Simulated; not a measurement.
Geometry optimisation, DFT PBE, scalar-relativistic, plane waves, PAW.

Input:

```yaml
crystal:
  lattice:
    - [5.048742, 0.0, 0.0]
    - [0.0, 5.048742, 0.0]
    - [0.0, 0.0, 16.800934]
  atoms:
    - { symbol: H, position: [0.4277868, 0.0, 0.0595205] }
    - { symbol: H, position: [0.0722132, 0.0, 0.0595205] }
    - { symbol: H, position: [0.9277868, 0.0, 0.0595205] }
    - { symbol: H, position: [0.5722132, 0.0, 0.0595205] }
    - { symbol: H, position: [0.4277868, 0.5, 0.0595205] }
    - { symbol: H, position: [0.0722132, 0.5, 0.0595205] }
    - { symbol: H, position: [0.9277868, 0.5, 0.0595205] }
    - { symbol: H, position: [0.5722132, 0.5, 0.0595205] }
    - { symbol: C, position: [0.25, 0.0, 0.0972982] }
    - { symbol: C, position: [0.75, 0.0, 0.0972982] }
    - { symbol: C, position: [0.25, 0.5, 0.0972982] }
    - { symbol: C, position: [0.75, 0.5, 0.0972982] }
    - { symbol: C, position: [0.25, 0.25, 0.1504202] }
    - { symbol: C, position: [0.75, 0.25, 0.1504202] }
    - { symbol: C, position: [0.25, 0.75, 0.1504202] }
    - { symbol: C, position: [0.75, 0.75, 0.1504202] }
    - { symbol: C, position: [0.0, 0.25, 0.2035423] }
    - { symbol: C, position: [0.5, 0.25, 0.2035423] }
    - { symbol: C, position: [0.0, 0.75, 0.2035423] }
    - { symbol: C, position: [0.5, 0.75, 0.2035423] }
    - { symbol: C, position: [0.0, 0.0, 0.2566643] }
    - { symbol: C, position: [0.5, 0.0, 0.2566643] }
    - { symbol: C, position: [0.0, 0.5, 0.2566643] }
    - { symbol: C, position: [0.5, 0.5, 0.2566643] }
    - { symbol: C, position: [0.25, 0.0969069, 0.3038343] }
    - { symbol: C, position: [0.75, 0.0969069, 0.3038343] }
    - { symbol: C, position: [0.25, 0.4030931, 0.3038343] }
    - { symbol: C, position: [0.75, 0.4030931, 0.3038343] }
    - { symbol: Cl, position: [0.75, -0.0281889, 0.404795] }
    - { symbol: Cl, position: [0.25, 0.5281889, 0.404795] }
    - { symbol: Cl, position: [0.75, 0.5281889, 0.404795] }
    - { symbol: C, position: [0.0545649, 0.7456008, 0.4684819], spin: 1.0 }
    - { symbol: F, position: [-0.1500739, 0.7220297, 0.5149079] }
    - { symbol: F, position: [0.2592038, 0.7691718, 0.5149079] }
magnetization:
  spin_polarized: true
basis:
  ecutwfc: 420.0
kpoints:
  mp_grid: { grid: [2, 2, 1] }
hamiltonian:
  xc: pbe
  pseudopotentials: { kind: paw, paw: { folder: soft_1 } }
scf:
  occupations: { method: fermi_dirac, width: 0.02 }
  lower_state_search: "off"
relax:
  f_tol: 0.08
  max_steps: 25
  adjacent_minimum: "off"
  constraints: [{ sites: [0, 1, 2, 3, 4, 5, 6, 7, 8, 9, 10, 11, 12, 13, 14, 15] }]
output:
  write_density: true
  write_potential: true
  elf: true
  volumetric_format: npy
```

Launched with:

```bash
$ dft run input.yaml --threads 2 --pin off --max-ram 5120MiB --backend cpu --events-out ev --progress --plain --runs-dir out
```

Where does it end, and by what steps?

The run ended unconverged. The force dipped under the threshold on the way, but the program's further checks kept it going. Limits of this set-up: coarse k mesh, thin slab, slab without dipole correction, no dispersion correction for a molecule that may bind weakly. After 24 steps the energy has fallen by 7.444 eV; C32 moved furthest, 3.05 Å. The start is strongly strained (largest force component 8 eV/Å), so its close contacts needn't be bonds. Parted: Cl30–C32 (1.82 → 4.29 Å).

| step | energy less start (eV) | largest force component (eV/Å) | accepted |
| --- | --- | --- | --- |
| 0 | 0.0000 | 8.158 | yes |
| 1 | -3.7640 | 2.957 | yes |
| 2 | -5.1010 | 2.025 | yes |
| 3 | -5.7459 | 1.633 | yes |
| 4 | -6.2019 | 1.367 | yes |
| 5 | -6.5185 | 1.404 | yes |
| 6 | -6.8034 | 1.000 | yes |
| 7 | -7.0074 | 0.861 | yes |
| 8 | -7.1240 | 0.391 | yes |
| 9 | -7.2263 | 0.227 | yes |
| 10 | -7.3069 | 0.560 | yes |
| 11 | -7.3111 | 0.775 | yes |
| 12 | -7.3236 | 1.375 | yes |
| 13 | -7.3790 | 0.325 | yes |
| 14 | -7.3931 | 0.214 | yes |
| 15 | -7.3966 | 0.438 | yes |
| 16 | -7.3992 | 0.341 | yes |
| 17 | -7.4006 | 0.284 | yes |
| 18 | -7.3505 | 1.773 | no |
| 19 | -7.4046 | 0.063 | yes |
| 20 | -7.4049 | 0.368 | yes |
| 21 | -7.4085 | 0.215 | yes |
| 22 | -7.4203 | 0.110 | yes |
| 23 | -7.4315 | 0.306 | yes |
| 24 | -7.4438 | 0.121 | yes |

```xyz
34
Lattice="5.0487 0.0000 0.0000 0.0000 5.0487 0.0000 0.0000 0.0000 16.8009" Properties=species:S:1:pos:R:3
H 2.160 0.000 1.000
H 0.365 0.000 1.000
H 4.684 0.000 1.000
H 2.889 0.000 1.000
H 2.160 2.524 1.000
H 0.365 2.524 1.000
H 4.684 2.524 1.000
H 2.889 2.524 1.000
C 1.262 0.000 1.635
C 3.787 0.000 1.635
C 1.262 2.524 1.635
C 3.787 2.524 1.635
C 1.262 1.262 2.527
C 3.787 1.262 2.527
C 1.262 3.787 2.527
C 3.787 3.787 2.527
C -0.006 1.266 3.355
C 2.530 1.266 3.355
C -0.002 3.782 3.491
C 2.526 3.782 3.491
C 0.010 0.069 4.306
C 2.513 0.069 4.306
C -0.009 2.436 4.357
C 2.533 2.436 4.357
C 1.262 0.471 5.066
C 3.786 0.391 5.085
C 1.262 2.083 5.132
C 3.786 1.987 5.213
Cl 3.781 -0.459 6.577
Cl 1.261 3.020 6.639
Cl 3.786 2.076 7.068
C 1.085 4.086 10.795
F 0.335 3.076 10.409
F 2.210 3.957 10.124
```

Run time: 4.8 min on 2 threads of Intel(R) Xeon(R) Platinum 8488C (Sapphire Rapids), with other jobs on the host, peak memory 1 GiB.
